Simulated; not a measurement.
Nudged elastic band run: CH5ClMgO

The input (input.yaml):

```yaml
crystal:
  periodic: [false, false, false]
  atoms:
    - { symbol: Mg, position_ang: [-0.52884, 0.074326, -0.393721] }
    - { symbol: Cl, position_ang: [-2.059009, -0.747019, -1.895481] }
    - { symbol: C, position_ang: [0.018843, 1.309386, 1.203696] }
    - { symbol: H, position_ang: [0.146358, -1.835918, -1.726121] }
    - { symbol: O, position_ang: [0.80299, -1.385411, -1.136663] }
    - { symbol: H, position_ang: [-0.819961, 1.950168, 1.528787] }
    - { symbol: H, position_ang: [0.853895, 1.982364, 0.935963] }
    - { symbol: H, position_ang: [0.344709, 0.732623, 2.089031] }
    - { symbol: H, position_ang: [1.241014, -2.080519, -0.605492] }
basis:
  gaussian: { orbitals: "6-31G*" }
hamiltonian:
  xc: pbe
  dispersion: d4
neb:
  order_check: false
  images: 9
  f_tol: 0.03
  max_iterations: 60
  final_atoms:
    - { symbol: Mg, position_ang: [-0.49296926, 0.09909232, -0.42251596] }
    - { symbol: Cl, position_ang: [-1.96999057, -0.63909758, -2.01917838] }
    - { symbol: C, position_ang: [0.02767342, 1.31884253, 1.19671844] }
    - { symbol: H, position_ang: [0.13819685, -1.85069234, -1.71118943] }
    - { symbol: O, position_ang: [0.78590403, -1.44740533, -1.07868729] }
    - { symbol: H, position_ang: [-0.86280191, 1.74365747, 1.69377714] }
    - { symbol: H, position_ang: [0.6553748, 2.17144024, 0.87892587] }
    - { symbol: H, position_ang: [0.59918086, 0.77225924, 1.9694269] }
    - { symbol: H, position_ang: [1.11943079, -2.16809657, -0.50727828] }
  initial_path:
    images:
      - { positions_ang: [[-0.52884, 0.074326, -0.393721], [-2.059009, -0.747019, -1.895481], [0.018843, 1.309386, 1.203696], [0.146358, -1.835918, -1.726121], [0.80299, -1.385411, -1.136663], [-0.819961, 1.950168, 1.528787], [0.853895, 1.982364, 0.935963], [0.344709, 0.732623, 2.089031], [1.241014, -2.080519, -0.605492]] }
      - { positions_ang: [[-0.58185944, 0.08409107, -0.32951154], [-1.99409563, -0.84605276, -1.99189748], [0.01929094, 1.33333821, 1.22881916], [0.09376774, -1.7692578, -1.73120446], [0.81348242, -1.39138326, -1.09782143], [-0.79106478, 1.98776363, 1.57544408], [0.84604929, 1.97832522, 0.91155175], [0.36781249, 0.75062212, 2.09420228], [1.22661595, -2.12744644, -0.65958335]] }
      - { positions_ang: [[-0.63487887, 0.09385615, -0.26530209], [-1.92918226, -0.94508651, -2.08831396], [0.01973888, 1.35729041, 1.25394231], [0.04117749, -1.7025976, -1.73628792], [0.82397485, -1.39735551, -1.05897985], [-0.76216855, 2.02535925, 1.62210116], [0.83820359, 1.97428644, 0.88714049], [0.39091598, 0.76862124, 2.09937356], [1.2122179, -2.17437387, -0.71367471]] }
      - { positions_ang: [[-0.68789831, 0.10362122, -0.20109263], [-1.8642689, -1.04412027, -2.18473043], [0.02018683, 1.38124262, 1.27906547], [-0.01141277, -1.6359374, -1.74137138], [0.83446727, -1.40332777, -1.02013828], [-0.73327233, 2.06295488, 1.66875823], [0.83035788, 1.97024766, 0.86272924], [0.41401947, 0.78662036, 2.10454484], [1.19781986, -2.22130131, -0.76776606]] }
      - { positions_ang: [[-0.74091774, 0.11338629, -0.13688318], [-1.79935553, -1.14315402, -2.28114691], [0.02063477, 1.40519483, 1.30418863], [-0.06400303, -1.56927719, -1.74645484], [0.8449597, -1.40930002, -0.98129671], [-0.7043761, 2.1005505, 1.71541531], [0.82251217, 1.96620888, 0.83831798], [0.43712296, 0.80461948, 2.10971613], [1.18342181, -2.26822874, -0.82185741]] }
      - { positions_ang: [[-0.79393718, 0.12315137, -0.07267372], [-1.73444216, -1.24218778, -2.37756339], [0.02108271, 1.42914703, 1.32931179], [-0.11659328, -1.50261699, -1.7515383], [0.85545212, -1.41527228, -0.94245513], [-0.67547988, 2.13814613, 1.76207239], [0.81466646, 1.96217011, 0.81390673], [0.46022644, 0.82261859, 2.11488741], [1.16902376, -2.31515618, -0.87594877]] }
      - { positions_ang: [[-0.7337436, 0.11833956, -0.14264217], [-1.78155184, -1.12156974, -2.30588639], [0.02240085, 1.40708613, 1.30279312], [-0.06563526, -1.57223206, -1.74346852], [0.8415425, -1.42169889, -0.96970156], [-0.71294428, 2.05924839, 1.74841334], [0.78280813, 2.00402413, 0.82691056], [0.48801733, 0.81254672, 2.08579531], [1.15910517, -2.28574426, -0.80221467]] }
      - { positions_ang: [[-0.67355001, 0.11352775, -0.21261062], [-1.82866152, -1.0009517, -2.23420939], [0.02371899, 1.38502523, 1.27627445], [-0.01467723, -1.64184713, -1.73539875], [0.82763289, -1.4281255, -0.996948], [-0.75040869, 1.98035066, 1.73475429], [0.7509498, 2.04587816, 0.83991438], [0.51580821, 0.80247485, 2.0567032], [1.14918657, -2.25633233, -0.72848057]] }
      - { positions_ang: [[-0.61335643, 0.10871594, -0.28257907], [-1.87577121, -0.88033366, -2.16253239], [0.02503713, 1.36296433, 1.24975578], [0.03628079, -1.7114622, -1.72732897], [0.81372327, -1.43455211, -1.02419443], [-0.7878731, 1.90145293, 1.72109524], [0.71909146, 2.08773219, 0.85291821], [0.54359909, 0.79240298, 2.0276111], [1.13926798, -2.22692041, -0.65474648]] }
      - { positions_ang: [[-0.55316285, 0.10390413, -0.35254752], [-1.92288089, -0.75971562, -2.09085538], [0.02635528, 1.34090343, 1.22323711], [0.08723882, -1.78107727, -1.7192592], [0.79981365, -1.44097872, -1.05144086], [-0.8253375, 1.8225552, 1.70743619], [0.68723313, 2.12958622, 0.86592204], [0.57138998, 0.78233111, 1.998519], [1.12934938, -2.19750849, -0.58101238]] }
      - { positions_ang: [[-0.49296926, 0.09909232, -0.42251596], [-1.96999057, -0.63909758, -2.01917838], [0.02767342, 1.31884253, 1.19671844], [0.13819685, -1.85069234, -1.71118943], [0.78590403, -1.44740533, -1.07868729], [-0.86280191, 1.74365747, 1.69377714], [0.6553748, 2.17144024, 0.87892587], [0.59918086, 0.77225924, 1.9694269], [1.11943079, -2.16809657, -0.50727828]] }
```

Run as:

```bash
$ dft run input.yaml --threads 2 --pin off --max-ram 3072MiB --backend cpu --events-out ev --progress --plain --runs-dir out
```

Output, in part (warnings, iteration lines, the closing report on the highest movable image, with atoms numbered from 0):

```
NEB end point (image 0): max|allowed force component| = 1.314e-2 eV/Å (the criterion of neb.relax_end_points is 1.000e-2)
NEB end point (image 10): max|allowed force component| = 4.127e-3 eV/Å (the criterion of neb.relax_end_points is 1.000e-2)
NEB iter   1: max|band force component| = 3.496e0 eV/Å  barrier→ = 1.5000 eV  barrier← = 1.4995 eV  Δτ_max = 0.2000 Å  (279 SCF iters)
NEB iter   2: max|band force component| = 1.836e0 eV/Å  barrier→ = 0.7124 eV  barrier← = 0.7119 eV  Δτ_max = 0.1687 Å  (244 SCF iters)
NEB iter   3: max|band force component| = 2.628e0 eV/Å  barrier→ = 0.4400 eV  barrier← = 0.4395 eV  Δτ_max = 0.0842 Å  (251 SCF iters)
NEB iter   4: max|band force component| = 8.708e-1 eV/Å  barrier→ = 0.2553 eV  barrier← = 0.2548 eV  Δτ_max = 0.1686 Å  (244 SCF iters)
NEB iter   5: max|band force component| = 5.483e-1 eV/Å  barrier→ = 0.1013 eV  barrier← = 0.1008 eV  CI = image 5  Δτ_max = 0.1653 Å  (236 SCF iters)
NEB iter   6: max|band force component| = 5.640e-1 eV/Å  barrier→ = 0.0332 eV  barrier← = 0.0326 eV  CI = image 5  Δτ_max = 0.1643 Å  (239 SCF iters)
NEB iter   7: max|band force component| = 5.169e-1 eV/Å  barrier→ = 0.0224 eV  barrier← = 0.0219 eV  CI = image 5  Δτ_max = 0.0692 Å  (242 SCF iters)
NEB iter   8: max|band force component| = 2.284e-1 eV/Å  barrier→ = 0.0092 eV  barrier← = 0.0087 eV  CI = image 5  Δτ_max = 0.0484 Å  (238 SCF iters)
NEB iter   9: max|band force component| = 2.400e-1 eV/Å  barrier→ = 0.0073 eV  barrier← = 0.0068 eV  CI = image 5  Δτ_max = 0.0243 Å  (241 SCF iters)
NEB iter  10: max|band force component| = 9.946e-2 eV/Å  barrier→ = 0.0045 eV  barrier← = 0.0040 eV  CI = image 5  Δτ_max = 0.0494 Å  (241 SCF iters)
NEB iter  11: max|band force component| = 2.380e-1 eV/Å  barrier→ = 0.0044 eV  barrier← = 0.0039 eV  CI = image 6  Δτ_max = 0.0243 Å  (242 SCF iters)
NEB iter  12: max|band force component| = 2.075e-1 eV/Å  barrier→ = 0.0043 eV  barrier← = 0.0038 eV  CI = image 6  Δτ_max = 0.0490 Å  (223 SCF iters)
NEB iter  13: max|band force component| = 2.679e-1 eV/Å  barrier→ = 0.0039 eV  barrier← = 0.0034 eV  CI = image 6  Δτ_max = 0.0973 Å  (231 SCF iters)
NEB iter  14: max|band force component| = 1.257e-1 eV/Å  barrier→ = 0.0042 eV  barrier← = 0.0037 eV  CI = image 6  Δτ_max = 0.0656 Å  (230 SCF iters)
NEB iter  15: max|band force component| = 1.086e-1 eV/Å  barrier→ = 0.0017 eV  barrier← = 0.0012 eV  CI = image 6  Δτ_max = 0.0434 Å  (234 SCF iters)
NEB iter  16: max|band force component| = 2.817e-1 eV/Å  barrier→ = 0.0018 eV  barrier← = 0.0012 eV  CI = image 3  Δτ_max = 0.0224 Å  (224 SCF iters)
NEB iter  17: max|band force component| = 2.752e-1 eV/Å  barrier→ = 0.0006 eV  barrier← = 0.0001 eV  CI = image 3  Δτ_max = 0.0413 Å  (225 SCF iters)
NEB iter  18: max|band force component| = 9.018e-2 eV/Å  barrier→ = 0.0005 eV  barrier← = -0.0000 eV  CI = image 6  Δτ_max = 0.0460 Å  (233 SCF iters)
NEB iter  19: max|band force component| = 2.599e-1 eV/Å  barrier→ = 0.0003 eV  barrier← = -0.0002 eV  CI = image 9  Δτ_max = 0.0894 Å  (217 SCF iters)
NEB iter  20: max|band force component| = 5.649e-2 eV/Å  barrier→ = 0.0005 eV  barrier← = -0.0000 eV  CI = image 6  Δτ_max = 0.0390 Å  (238 SCF iters)
NEB iter  21: max|band force component| = 1.684e-1 eV/Å  barrier→ = 0.0004 eV  barrier← = -0.0001 eV  CI = image 9  Δτ_max = 0.0958 Å  (237 SCF iters)
NEB iter  22: max|band force component| = 4.495e-2 eV/Å  barrier→ = 0.0006 eV  barrier← = 0.0001 eV  CI = image 7  Δτ_max = 0.0209 Å  (239 SCF iters)
NEB iter  23: max|band force component| = 3.603e-2 eV/Å  barrier→ = 0.0006 eV  barrier← = 0.0001 eV  CI = image 7  Δτ_max = 0.0648 Å  (232 SCF iters)
NEB iter  24: max|band force component| = 1.019e-1 eV/Å  barrier→ = 0.0028 eV  barrier← = 0.0023 eV  CI = image 3  Δτ_max = 0.0322 Å  (238 SCF iters)
NEB iter  25: max|band force component| = 5.410e-2 eV/Å  barrier→ = 0.0009 eV  barrier← = 0.0004 eV  CI = image 3  Δτ_max = 0.0451 Å  (241 SCF iters)
NEB iter  26: max|band force component| = 1.971e-2 eV/Å  barrier→ = 0.0004 eV  barrier← = -0.0001 eV  CI = image 9  Δτ_max = 0.0000 Å  (461 SCF iters)
Total energy: -21121.90938195 eV, -776.2158528421 hartree
Atom 0 at    -0.496594     0.096185    -0.419221 Å, force     0.000201    -0.000317     0.000246 eV/Å
Atom 1 at    -1.979024    -0.648910    -2.007074 Å, force    -0.000558    -0.000238    -0.000323 eV/Å
Atom 2 at     0.027333     1.318331     1.196924 Å, force    -0.000974    -0.000733     0.000093 eV/Å
Atom 3 at     0.138965    -1.849060    -1.712440 Å, force    -0.000502     0.000192    -0.000201 eV/Å
Atom 4 at     0.787388    -1.442536    -1.082871 Å, force     0.000005    -0.000153     0.000536 eV/Å
Atom 5 at    -0.861618     1.765890     1.676429 Å, force    -0.000196     0.000626    -0.000246 eV/Å
Atom 6 at     0.677321     2.154780     0.880972 Å, force     0.001360     0.000599    -0.000393 eV/Å
Atom 7 at     0.575577     0.767556     1.983339 Å, force    -0.000160    -0.000530     0.000601 eV/Å
Atom 8 at     1.130651    -2.162235    -0.516057 Å, force     0.000822     0.000554    -0.000313 eV/Å
Dipole moment:     0.690043    -0.567897     0.242296 e Å
```

The run converged. The highest image is an end point: on this band no image between the ends rises above it.

Final band:

| image | path coordinate (Å) | energy (eV) |
| --- | --- | --- |
| 0 | 0.00 | 0.000 |
| 1 | 0.06 | 0.000 |
| 2 | 0.13 | 0.000 |
| 3 | 0.19 | 0.000 |
| 4 | 0.24 | 0.000 |
| 5 | 0.30 | 0.000 |
| 6 | 0.35 | 0.000 |
| 7 | 0.41 | 0.000 |
| 8 | 0.46 | 0.000 |
| 9 | 0.51 | 0.000 |
| 10 | 0.57 | 0.001 |

Time of the run: 2.7 min on 2 threads of Intel(R) Xeon(R) 6975P-C (Granite Rapids), on a shared host, peak memory 0.14 GiB.
